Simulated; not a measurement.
Cost and result up the ladder for Ag(IH)(OH) (C₃H₅AgN₂O) (12 atoms). Charge 0, multiplicity 1. Geometry: r2SCAN-D4/def2-SVP.

```xyz
12

Ag   -2.0523    0.5406   -0.7314
C    -0.2246    0.0124   -0.0663
C     1.5266   -1.1942    0.7736
C     1.9808    0.0689    0.5347
N     0.1943   -1.1949    0.4008
N     0.9012    0.7708    0.0290
O    -3.8782    0.9395   -1.3592
H    -0.4273   -1.9934    0.4581
H     2.0325   -2.0708    1.1693
H     2.9618    0.5131    0.6809
H     0.9154    1.7450   -0.2494
H    -3.9303    1.8629   -1.6401
```

The program on 4 threads of Arm Neoverse V2 on a shared host. Times are rough, and most runs start from the orbitals of an earlier one. ωB97M-V/def2-TZVP serves as the yardstick here, not as an exact answer. Differences are given only for rows in sets of like size (and for xTB, whose basis is part of the method), since another set adds its own error. Binding counts from free atoms at the same level (Ag doublet, C triplet, N quartet, O triplet, H doublet; other spins of the atoms weren't run), without zero-point energy or a counterpoise term.

In the def2 sets Ag takes a core potential; there is no spin–orbit coupling. Correlated methods freeze 6 core orbitals; core or outer-core shells of Ag are correlated, in sets that lack core-valence functions. The rows differ in basis, and correlated rows in double-zeta sets carry the largest basis error. No other spin state of charge 0 was run.

Correlated methods converge slowly with the basis, most of all in double-zeta sets.

```json
{"level": "PBE-D4/def2-SVP", "functions": "140", "wall time": "1.5 s", "binding energy per atom (eV)": "4.37", "difference from ωB97M-V/def2-TZVP (eV)": "–", "remarks": "–"}
{"level": "PBE0-D4/def2-SVP", "functions": "140", "wall time": "1.9 s", "binding energy per atom (eV)": "4.20", "difference from ωB97M-V/def2-TZVP (eV)": "–", "remarks": "–"}
{"level": "PBE-D4/def2-TZVP (with forces)", "functions": "256", "wall time": "2.9 s", "binding energy per atom (eV)": "4.32", "difference from ωB97M-V/def2-TZVP (eV)": "0.19", "remarks": "–"}
{"level": "BHLYP-D4/def2-TZVP", "functions": "256", "wall time": "3.9 s", "binding energy per atom (eV)": "3.89", "difference from ωB97M-V/def2-TZVP (eV)": "-0.24", "remarks": "–"}
{"level": "MP2/def2-TZVP", "functions": "256", "wall time": "4.2 s", "binding energy per atom (eV)": "4.09", "difference from ωB97M-V/def2-TZVP (eV)": "-0.04", "remarks": "test for broken spin undecided"}
{"level": "PBE0-D4/def2-TZVP", "functions": "256", "wall time": "4.2 s", "binding energy per atom (eV)": "4.15", "difference from ωB97M-V/def2-TZVP (eV)": "0.02", "remarks": "–"}
{"level": "r2SCAN-D4/def2-TZVP", "functions": "256", "wall time": "5.5 s", "binding energy per atom (eV)": "4.14", "difference from ωB97M-V/def2-TZVP (eV)": "0.01", "remarks": "–"}
{"level": "r2SCANh-D4/def2-TZVP", "functions": "256", "wall time": "6.5 s", "binding energy per atom (eV)": "4.09", "difference from ωB97M-V/def2-TZVP (eV)": "-0.05", "remarks": "–"}
{"level": "ωB97M-V/def2-TZVP", "functions": "256", "wall time": "11 s", "binding energy per atom (eV)": "4.13", "difference from ωB97M-V/def2-TZVP (eV)": "0.00", "remarks": "–"}
{"level": "CCSD(T)/def2-SVP", "functions": "140", "wall time": "47 s", "binding energy per atom (eV)": "3.88", "difference from ωB97M-V/def2-TZVP (eV)": "–", "remarks": "test for broken spin undecided"}
```
